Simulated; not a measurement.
Consider the isomerisation: `O=C=C([SiH3])[SiH3]` → `O=C1C[SiH]1[SiH3]`.

Gas-phase electronic energies from the program, PBE0-D4/def2-TZVP geometries. CCSD(T)/CBS is the MP2 limit (def2-TZVPP, def2-QZVPP) plus CCSD(T) − MP2 in def2-TZVPP, frozen cores. Functionals use def2-TZVPP.

Is it downhill or uphill in electronic energy at CCSD(T)/CBS, and by how much? (Estimate.)

The program gave: Uphill: ΔE = +158.7 kJ/mol.

What do these levels give: r2SCAN-D4, ωB97X-V, ωB97M-V, B2PLYP, r2SCAN, PBE0, HF/def2-TZVPP, MP2/def2-TZVPP, CCSD/def2-TZVPP, MP2/def2-QZVPP, SCS-MP2/def2-QZVPP, HF/CBS(def2)? (Best estimate.)

The program gave: r2SCAN-D4 153.3, ωB97X-V 156.2, ωB97M-V 162.9, B2PLYP 169.3, r2SCAN 152.8, PBE0 140.1, HF/def2-TZVPP 205.8, MP2/def2-TZVPP 178.9, CCSD/def2-TZVPP 165.2, MP2/def2-QZVPP 177.4, SCS-MP2/def2-QZVPP 179.7, HF/CBS(def2) 206.4 kJ/mol.

Largest T1 diagnostic among the species: 0.017.

From PBE to PBE0 (25 % exact exchange), in def2-TZVPP and without D4, ΔE moves by +11.5 kJ/mol. In def2-TZVPP, CCSD(T) changes the Hartree–Fock value by −44.1 kJ/mol (the triples alone add −3.5 kJ/mol) and MP2 changes it by −26.9 kJ/mol.

Wall times of runs on species here (11 atoms): PBE0-D4/def2-TZVPP single point (2 runs), 3.5 to 3.8 s each; PBE0-D4/def2-TZVP vibrational analysis, 2.8 min. They ran on 4 threads of Arm Neoverse V1 or Arm Neoverse V2 (where recorded). Some hosts were shared, and the program was a development build.
